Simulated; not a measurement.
Mo4+, configuration [Ar] 3d10 4s1 4p6 4d2 4f1 (not the ground configuration).

All-electron calculation, Dirac Kohn-Sham, exchange-only B88, spin-unpolarised, spherical densities, point nucleus; open shells are shared between the two j in proportion to 2j + 1. Program: a radial shooting solver on a logarithmic mesh with Libxc functionals.

Energy parts (eV):
| part | energy |
|---|---|
| total | -109962.926 |
| kinetic | 114078.377 |
| electron-nucleus | -263609.947 |
| Hartree | 42842.277 |
| exchange | -3273.632 |

Orbitals (lengths in bohr, moments of r in powers of bohr; <r^-3> diverges for s and p1/2):
| orbital | occ. | eigenvalue (eV) | <r^2> | <r^4> | <r^-3> | <1/r> |
|---|---|---|---|---|---|---|
| 1s1/2 | 2 | -19876.70 | 0.001668 | 7.206e-06 | - | 43.55 |
| 2s1/2 | 2 | -2857.584 | 0.02779 | 0.001333 | - | 9.913 |
| 2p1/2 | 2 | -2633.919 | 0.02098 | 0.0008852 | - | 9.891 |
| 2p3/2 | 4 | -2527.278 | 0.02234 | 0.0009911 | 2398 | 9.417 |
| 3s1/2 | 2 | -534.1946 | 0.2104 | 0.06856 | - | 3.393 |
| 3p1/2 | 2 | -449.0993 | 0.2084 | 0.07090 | - | 3.293 |
| 3p3/2 | 4 | -431.4987 | 0.2186 | 0.07788 | 401.1 | 3.179 |
| 3d3/2 | 4 | -281.0446 | 0.2043 | 0.08068 | 58.61 | 2.992 |
| 3d5/2 | 6 | -277.7049 | 0.2076 | 0.08316 | 55.87 | 2.963 |
| 4s1/2 | 1 | -117.5589 | 1.300 | 2.500 | - | 1.277 |
| 4p1/2 | 2 | -92.3392 | 1.516 | 3.501 | - | 1.172 |
| 4p3/2 | 4 | -89.5242 | 1.582 | 3.808 | 64.46 | 1.141 |
| 4d3/2 | 0.8 | -51.0462 | 2.445 | 9.873 | 6.485 | 0.9047 |
| 4d5/2 | 1.2 | -50.6831 | 2.476 | 10.11 | 6.181 | 0.8982 |
| 4f5/2 | 0.428571 | -20.1576 | 8.789 | 133.5 | 0.2021 | 0.4463 |
| 4f7/2 | 0.571429 | -20.1512 | 8.799 | 133.8 | 0.2012 | 0.4459 |

The highest occupied level is 4f7/2 at -20.151 eV. Summed over all electrons, <r^2> = 28.34 bohr^2, which gives a Langevin (diamagnetic) susceptibility term of -22.4 x 10^-6 cm^3/mol.

The calculation behind this needed 0.12 s (wall time) on one thread (processor not recorded).
